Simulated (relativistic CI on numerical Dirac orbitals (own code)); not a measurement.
# Ions with 2 electrons, Pb LXXXI to Md C

These numbers are calculated, not measured: Dirac-Coulomb-Breit CI, KLI orbitals optimised for each configuration, model QED (radiative potential, 1s self-energy scaled to tabulated hydrogen-like ionisation energies), unscaled Slater integrals (own radial code, finite nucleus).

Configurations in the expansion: 1s², 1s2s, 1s2p, 1s3s, 1s3p, 1s3d. Levels of other configurations are missing.

Energies above each ion's lowest level, in eV. Levels are followed by their leading LS label, which can pass from one level to another where the coupling changes.

```
        Ion  1s² ¹S0  1s2s ³S1  1s2p ³P°1  1s2s ¹S0  1s2p ³P°0
   Pb LXXXI        0     73966      74097     74158      74162
  Bi LXXXII        0     75996      76129     76194      76198
  At LXXXIV        0     80169      80306     80378      80382
   Rn LXXXV        0     82309      82448     82525      82529
  Fr LXXXVI        0     84493      84633     84715      84718
 Ra LXXXVII        0     86715      86857     86944      86947
Ac LXXXVIII        0     88981      89124     89216      89219
  Th LXXXIX        0     91284      91428     91526      91528
      Pa XC        0     93636      93781     93885      93886
     Cm XCV        ?         ?          ?         ?          ?
    Bk XCVI        0    108680     108820    108970     108960
   Cf XCVII        0    111350     111500    111660     111640
  Es XCVIII        0    114080     114220    114400     114380
    Fm XCIX        0    116860     117000    117180     117160
       Md C        0    119690     119830    120030     120000
```

Q: Fill in the row of Cm XCV.

A: 1s² ¹S0 0, 1s2s ³S1 106050, 1s2p ³P°1 106200, 1s2s ¹S0 106340, 1s2p ³P°0 106330 (eV).

The lowest level keeps the configuration 1s² and J = 0 throughout.

Between Z = 98 and 101 the energy of 1s2s ³S1 follows a local power law Z^2.4. For orientation: electrostatic splittings inside a shell grow about linearly with the screened charge, excitations that change n as its square, and fine structure as its fourth power; written in Z itself the exponents are larger, since the screened charge grows faster in proportion.

Timing: 15 timed runs behind this took 0.29 to 0.36 s of wall time each (median 0.31 s), on one thread (processor not recorded).
